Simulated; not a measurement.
Born–Oppenheimer molecular dynamics of CH$_{4}$BSSi (8 atoms, charge 1, multiplicity 1). It starts from a relaxed structure.

These are results of an electronic-structure code, RHF/6-31G*, not measurements.

- ensemble: NVT, Nosé–Hoover chain
- time step: 1 fs
- steps asked: 500
- set temperature: 1000 K
- thermostat: time constant 300 fs, chain length 1
- seed: 617449

First frame:

```xyz
8
Properties=species:S:1:pos:R:3
B -0.910 0.584 -0.383
C 0.334 1.161 0.205
Si 1.161 -0.322 0.338
S -0.317 -1.277 -0.956
H -2.035 0.866 -0.560
H 0.498 2.157 0.564
H 2.254 -1.059 0.953
H -0.986 -2.110 -0.161
```

Task: What does the run give?

Result: The run went to its last step.

```yaml
steps_done: 500
time_covered: 500 fs
mean_temperature_over_the_second_half: 943 K
spread_of_the_potential_energy_over_the_second_half: 25.4 meV per atom
mean_potential_energy_of_the_second_half_above_the_start: 40.6 meV per atom
```

The conserved energy stayed within 2.3 meV per atom of its start (net change 1.3 meV per atom), so the integration is sound. A run of 0.5 ps of so small a system gives no equilibrium averages. The orbitals stay closed-shell, which can raise the energy where a bond breaks towards radicals; this wasn't checked here. Limits of this set-up: the dipole of an ion depends on the origin.

Task: What happens to the structure?

Result: Parted: B1–Si3 2.37 → 2.78 Å, B1–S4 2.04 → 4.12 Å. Pairs count as bonded within 1.25 times the sum of covalent radii (0.12 Å more for H–H). Another seed would give other details.

Task: How do temperature and energy run in time?

Result: 
```
time (fs)  T (K)  potential energy less start (eV)  conserved less start (meV/atom)
      0.0   1000                             0.000                             0.00
     25.0    539                             0.366                             0.92
     50.0    289                             0.566                             1.26
     75.0    623                             0.309                             0.65
    100.0   1120                            -0.063                             0.55
    125.0   1163                            -0.071                             1.15
    150.0    865                             0.174                             0.65
    175.0    689                             0.328                             1.16
    200.0    330                             0.620                             1.42
    225.0    939                             0.160                             0.48
    250.0   1210                            -0.012                             1.40
    275.0   1123                             0.085                             1.17
    300.0    567                             0.535                             1.04
    325.0    672                             0.479                             1.56
    350.0    766                             0.428                             1.34
    375.0   1443                            -0.068                             0.69
    400.0   1243                             0.122                             0.71
    425.0    713                             0.566                             1.85
    450.0    828                             0.490                             0.23
    475.0    663                             0.648                             1.24
    500.0    823                             0.554                             1.34
```

Time of the run: 8.7 min on 1 thread of Arm Neoverse V2, with other jobs on the host, peak memory 0.13 GiB.
